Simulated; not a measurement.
Reactions of `F[SiH]1C[SiH2]N1`.

Isolated molecules relaxed with PBE0-D4/def2-TZVP; ΔE leaves out vibrations. CCSD(T)/CBS is the MP2 limit (def2-TZVPP, def2-QZVPP) plus CCSD(T) − MP2 in def2-TZVPP, frozen cores. This one scheme is used for every species, atoms too. For atomizations the MP2-based limit and the directly extrapolated one differ by several kJ/mol either way, and by 10 to 25 for some Ge, Se and Sn compounds, so smaller differences from it don't rank the levels. Functionals use def2-TZVPP. Open shells (•) are unrestricted, without spin–orbit coupling. Spin–orbit coupling would lower the free atoms: a little for C, F, Si. Each species was taken in one conformer, which may not be the lowest.

| reaction | CCSD(T)/CBS(def2) (kJ/mol) |
| --- | --- |
| `F[SiH]1C[SiH2]N1` → C• + F• + 6 H• + N• + 2 Si• | ? |
| `F[SiH]1C[SiH2]N1` + HCl → `Cl[SiH]1C[SiH2]N1` + H–F | 41 |
| `F[SiH]1C[SiH2]N1` + H₂ → `C1[SiH2]N[SiH2]1` + H–F | ? |
| `F[SiH]1C[SiH2]N1` + `[AlH3]` → `[AlH2][SiH]1C[SiH2]N1` + H–F | 165 |
| `F[SiH]1C[SiH2]N1` → `CN1[SiH2][SiH]1F` | 204 |
| `F[SiH]1C[SiH2]N1` + H₂S → `S[SiH]1C[SiH2]N1` + H–F | 82 |

Task: Fill in the missing values. (An estimate is asked.)

Result: The calculation gave: `F[SiH]1C[SiH2]N1` → C• + F• + 6 H• + N• + 2 Si•: +4113.5 kJ/mol; `F[SiH]1C[SiH2]N1` + H₂ → `C1[SiH2]N[SiH2]1` + H–F: +138.7 kJ/mol.

Largest T1 diagnostic: 0.013, for `CN1[SiH2][SiH]1F`.

Wall-clock times of runs on species here (2 to 13 atoms): CCSD(T)/def2-QZVPP single point (5 runs), 0.15 to 8 s each on 2 threads; CCSD(T)/def2-TZVPP single point (11 runs), 0.1 s to 8.8 min each on 2 to 4 threads. They ran on various AMD EPYC and Arm Neoverse processors (where recorded). Some hosts were shared with other jobs. The program was a development build.
